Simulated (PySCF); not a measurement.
# The third ionisation energy along the noble gases

All values are computed (PySCF 2.14, energy differences of UHF-based or UKS calculations, no spin-orbit coupling). Values in eV. The last column holds reference values (NIST; (s) semi-empirical, (t) theoretical, else measured). Unmarked ones compare directly (S terms, centres of terms, or small fine structure); those marked * lie between the lowest fine-structure levels and include a spin-orbit shift.

| element | configurations | PBE | PBE0 | r2SCAN | MP2 (valence) | SCS-MP2 (valence) | CCSD(T) (valence) | reference |
| --- | --- | --- | --- | --- | --- | --- | --- | --- |
| Ne (aug-cc-pVQZ, non-relativistic) | [He] 2s2 2p4 → [He] 2s2 2p3 | 63.889 | 63.739 | 63.625 | 63.177 | 63.314 | 63.230 | 63.423 * |
| Ar (aug-cc-pV(Q+d)Z, non-relativistic) | [Ne] 3s2 3p4 → [Ne] 3s2 3p3 | 40.730 | 40.729 | 40.702 | 40.340 | 40.454 | 40.495 | 40.735 ± 0.012 (s) * |
| Kr (aug-cc-pVQZ-PP with ECP10MDF, ECP) | [Ar] 3d10 4s2 4p4 → [Ar] 3d10 4s2 4p3 | 35.432 | 35.474 | 35.577 | 35.176 | 35.275 | 35.334 | 35.838 ± 0.02 * |
| Xe (aug-cc-pVQZ-PP with ECP28MDF, ECP) | [Kr] 4d10 5s2 5p4 → [Kr] 4d10 5s2 5p3 | 30.478 | 30.501 | 30.523 | 30.136 | 30.227 | 30.309 | 31.05 ± 0.04 (s) * |
| Rn (aug-cc-pVQZ-PP with ECP60MDF, ECP) | [Xe] 4f14 5d10 6s2 6p4 → [Xe] 4f14 5d10 6s2 6p3 | 28.667 | 28.673 | 28.603 | 28.272 | 28.360 | 28.434 | 29.4 ± 1 (s) * |

For Rn a determinant mixes LS terms or the coupling is close to jj, so these rows are model values.

"Valence" correlates the outer s and p shells and, in groups 3 to 12 and the f block, the outer d or f shell, open or full, or the next shell where the ion has no valence electron left; the wider scheme adds the next inner shell.
